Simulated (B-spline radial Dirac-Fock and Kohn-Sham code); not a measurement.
## Elastic scattering of 50 eV electrons by the free flerovium atom

These are calculated numbers from a radial atomic solver; the model is relativistic (Dirac) partial waves in the static field of the Dirac-Fock atom with Furness-McCarthy exchange, without polarisation or absorption potentials. Below a few hundred eV the neglected polarisation potential matters, most of all at small angles.

```tsv
θ (°)	dσ/dΩ (Å²/sr)	Sherman function
0	19.7	0.000
1	19.6	-0.002
2	19.4	-0.003
3	19.0	-0.005
5	17.9	-0.009
7	16.4	-0.013
10	13.7	-0.019
15	9.19	-0.032
20	5.72	-0.042
25	3.57	-0.037
30	2.45	0.002
40	1.74	0.162
50	1.48	0.296
60	1.02	0.406
70	0.528	0.441
80	0.315	-0.002
90	0.371	-0.485
100	0.467	-0.525
110	0.439	-0.477
120	0.307	-0.413
130	0.188	-0.276
140	0.162	-0.050
150	0.240	0.036
160	0.383	0.028
170	0.519	0.013
180	0.576	0.000
```

The total elastic cross section is 13.1 Å², the first transport cross section 5.45 Å² and the second, weighted with (3/2) sin²θ, 7.72 Å². The mean deflection is ⟨1 − cos θ⟩ = 0.417, and 16 % of the collisions scatter beyond 90°.

On this grid of angles the cross section has minima near 80°, 140°, from interference among the few low partial waves with large phase shifts.
